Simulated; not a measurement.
Reactions of C2H4OS (`OCC=S`).

Program: an electronic-structure code. Geometries: PBE0-D4/def2-TZVP. ΔE: electronic, gas phase. CCSD(T)/CBS is the MP2 limit (def2-TZVPP, def2-QZVPP) plus CCSD(T) − MP2 in def2-TZVPP, frozen cores. This one scheme is used for every species. DFT in def2-TZVPP. Each species was taken in one conformer, which may not be the lowest.

| reaction | PBE-D4 (kJ/mol) |
| --- | --- |
| `OCC=S` + `[OH][AlH2]` → `[AlH2][O]C=S` + CH₃OH | 24 |
| `OCC=S` + `[OH][AlH2]` → `[OH][AlH][CH]=S` + CH₃OH | 5 |
| `OCC=S` + `CC(O)F` → `CC(F)OCO` + `C=S` | 52 |
| `OCC=S` + `OCO` → `OCOCO` + `C=S` | 58 |
| `OCC=S` + H₂ → `CC=S` + H₂O | -84 |

Problem. Give the CCSD(T)/CBS values in the same order. (Estimate.)

Solution. The calculation gave: 28, -12, 37, 44, -103 kJ/mol.

Largest T1 diagnostic: 0.018, for `[AlH2][O]C=S`.

Wall-clock times of runs on species here: PBE0-D4/def2-TZVP vibrational analysis (10 runs), 0.15 s to 3.9 min each. They ran on 2 to 4 threads of various AMD EPYC, Arm Neoverse and Intel Xeon processors (where recorded). Some shared hosts; development build.
